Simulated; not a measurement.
Results of a calculation; reference values are marked as such.
These are the eigenvalues of the occupied orbitals of an atom or ion with whole-number occupations (hartree). Level of theory: scalar-relativistic Kohn-Sham, BLYP, spin-polarised, spherical densities, point nucleus (a radial shooting solver on a logarithmic mesh with Libxc functionals).

1s up: -4267.660
1s down: -4267.659
2s up: -798.1919
2s down: -798.1915
2p up: -662.7054
2p down: -662.7049
3s up: -201.7500
3s down: -201.7402
3p up: -164.1634
3p down: -164.1532
3d up: -131.6740
3d down: -131.6661
4s up: -51.63040
4s down: -51.62347
4p up: -39.36003
4p down: -39.35414
4d up: -27.05088
4d down: -27.04447
4f up: -14.00362
4f down: -13.99378
5s up: -11.72202
5s down: -11.68878
5p up: -7.93677
5p down: -7.89231
5d up: -3.96587
5d down: -3.90898
6s up: -2.09643
6s down: -2.03324
6p up: -1.17941
6p down: -1.12795
5f up: -0.45274
7s up: -0.40446
7p up: -0.24164

Which element is it, and in what charge state? The configuration may be excited. Open shells, if any, are filled with parallel spins first.

Answer. Z = 92, uranium, charge +1: U+ in [Rn] 5f3 7s1 7p1. The list shows which subshells hold electrons but not how many an open one holds; the 1s level, -4267.7 hartree, gives Z - s = 92.4 by -(Z - s)^2/2, which with screening and relativity narrows Z to a few neighbours, and the depths of the outer levels then fix element, charge and occupations together.

Run time: the calculation behind this took 0.42 s (wall time) on one thread (processor not recorded).
